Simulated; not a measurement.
Relaxation of a periodic cell of 13 atoms, CaSn₄S₈ (surface 1T-SnS2 monolayer, adsorbate Ca), to a largest force component of 0.03 eV/Å in at most 60 steps.

Computed with an electronic-structure code, DFT PBE, scalar-relativistic, plane waves, PAW. Settings: cutoff 420 eV, k mesh 2x2x1, gaussian smearing 0.02 eV, no spin polarisation.

```xyz
13
Lattice="7.4000 0.0000 0.0000 -3.7000 6.4086 0.0000 0.0000 0.0000 13.9000" Properties=species:S:1:pos:R:3:forces:R:3
Sn 0.000 0.000 2.450 0.00 -0.37 -0.82
S 1.850 1.068 3.900 -0.44 0.25 1.60
S 0.000 2.136 1.000 0.00 0.00 -0.23
Sn -1.850 3.204 2.450 -0.32 0.19 -0.83
S 0.000 4.272 3.900 0.00 -0.51 1.60
S -1.850 5.340 1.000 0.25 0.14 -0.16
Sn 3.700 0.000 2.450 0.00 0.00 -1.38
S 5.550 1.068 3.900 0.44 0.25 1.60
S 3.700 2.136 1.000 0.00 -0.29 -0.16
Sn 1.850 3.204 2.450 0.32 0.19 -0.82
S 3.700 4.272 3.900 0.00 0.00 0.97
S 1.850 5.340 1.000 -0.25 0.14 -0.16
Ca -0.001 2.137 5.840 0.00 0.00 -1.22
```

Task: Where does it end, and by what steps?

Result: The run converged. The force dipped under the threshold on the way, but the program's further checks kept it going. Limits of this set-up: coarse k mesh, slab without dipole correction, a typed lattice constant that wasn't relaxed here. After 10 steps the energy has fallen by 0.745 eV; Ca13 moved furthest, 0.31 Å.

| step | energy less start (eV) | largest force component (eV/Å) | accepted |
| --- | --- | --- | --- |
| 0 | 0.0000 | 1.603 | yes |
| 1 | -0.5086 | 0.924 | yes |
| 2 | -0.6785 | 0.352 | yes |
| 3 | -0.7122 | 0.273 | yes |
| 4 | -0.7290 | 0.110 | yes |
| 5 | -0.7404 | 0.109 | yes |
| 6 | -0.7430 | 0.081 | yes |
| 7 | -0.7447 | 0.015 | yes |
| 8 | -0.7447 | 0.015 | yes |
| 9 | -0.7443 | 0.026 | no |
| 10 | -0.7447 | 0.015 | yes |

```xyz
13
Lattice="7.4000 0.0000 0.0000 -3.7000 6.4086 0.0000 0.0000 0.0000 13.9000" Properties=species:S:1:pos:R:3
Sn 0.000 -0.023 2.480
S 1.877 1.052 4.061
S 0.000 2.136 1.030
Sn -1.871 3.216 2.480
S 0.000 4.304 4.061
S -1.913 5.305 0.933
Sn 3.700 0.000 2.231
S 5.523 1.053 4.061
S 3.700 2.208 0.933
Sn 1.870 3.216 2.480
S 3.700 4.272 4.031
S 1.912 5.304 0.933
Ca 0.000 2.136 5.526
```

Whether the end is a true minimum wasn't checked by a vibrational analysis.

Run time: 52 s on 2 threads of AMD EPYC 7B13 (Zen 3), on a shared host, peak memory 1 GiB.
